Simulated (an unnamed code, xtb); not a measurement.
## Isomers of C5H9OPSi in order of energy

9 gas-phase structures of C5H9OPSi, from a drawn sample of its isomers (lower ones may exist). Each was relaxed with GFN2-xTB; where two conformers were screened, the lower at r2SCAN-D4/def2-SVP//GFN2-xTB is listed:

A. `C[P@]1(=O)C=CC=C1[SiH3]`, a singlet
B. `C#C[C@@H]1CCO[Si@H]1P`, a singlet
C. `Cc1coc([SiH2]P)c1`, a singlet
D. `P[SiH2]Cc1ccco1`, a singlet
E. `CC#C[C@@H]1CO[Si@H]1P`, a singlet
F. `C[Si@H](P)c1ccco1`, a singlet
G. `C#C[C@@H]1CCO[Si@@H]1P`, a singlet
H. `Cc1ccoc1[SiH2]P`, a singlet
I. `CC#C[C@@H]1CO[Si@@H]1P`, a singlet

Question: Make a reasoned guess at their ranking by r2SCAN-D4/def2-SVP//GFN2-xTB single-point energy.

Answer: Calculated order at r2SCAN-D4/def2-SVP//GFN2-xTB: F (0.000), C (0.305), H (0.320), D (0.344), A (0.529), G (0.977), B (1.025), I (1.448), E (1.508) eV. Less than 1 kcal/mol parts C and H; H and D, so the order within those pairs means little. CCSD(T)/def2-SVP + ΔMP2/def2-TZVPP after further relaxation puts A lowest instead.

Energies above the lowest of each column, in eV; the last columns are at r2SCAN-D4/def2-SVP geometries and were run for some of them only (a dash: not run or not comparable):

```tsv
structure	GFN2-xTB	HF/STO-3G	r2SCAN-D4/def2-SVP//GFN2-xTB	r2SCAN-D4/def2-SVP	CCSD(T)/def2-SVP + ΔMP2/def2-TZVPP
F	0.853	0.000	0.000	0.000	0.291
C	0.449	0.257	0.305	0.299	0.643
H	0.446	0.304	0.320	0.290	0.636
D	0.538	0.446	0.344	0.308	0.658
A	0.000	4.510	0.529	0.515	0.000
G	0.902	1.078	0.977	–	–
B	0.802	1.173	1.025	–	–
I	1.245	1.773	1.448	–	–
E	1.238	1.795	1.508	–	–
```

CCSD(T)/def2-SVP + ΔMP2/def2-TZVPP puts A lowest of those it was run on; HF/STO-3G picks F, r2SCAN-D4/def2-SVP//GFN2-xTB picks F, r2SCAN-D4/def2-SVP picks F. CCSD(T)/def2-SVP + ΔMP2/def2-TZVPP orders those it was run on as A (0.000), F (0.291), H (0.636), C (0.643), D (0.658) eV. Less than 1 kcal/mol parts H and C; C and D, so the order within those pairs means little. Flexible structures stand in one conformer each, not always the lowest. H keeps a small imaginary mode. Frequencies (GFN2-xTB) were run for A, C, D, F, H alone. The ΔMP2 step shifts differences by up to 0.876 eV, which makes them less sure. ΔMP2 is the change of the MP2 energy from the smaller to the larger basis.

Over these structures GFN2-xTB departs from r2SCAN-D4/def2-SVP//GFN2-xTB by 0.291 eV on average once a common shift is removed. The r2SCAN-D4/def2-SVP//GFN2-xTB energy: about 2.8 s on a shared host (unnamed code, xtb 6.7.1).

Hardware for the timed runs behind this: 4 threads of Arm Neoverse V1. The machines were shared, and the unnamed code was a development build.
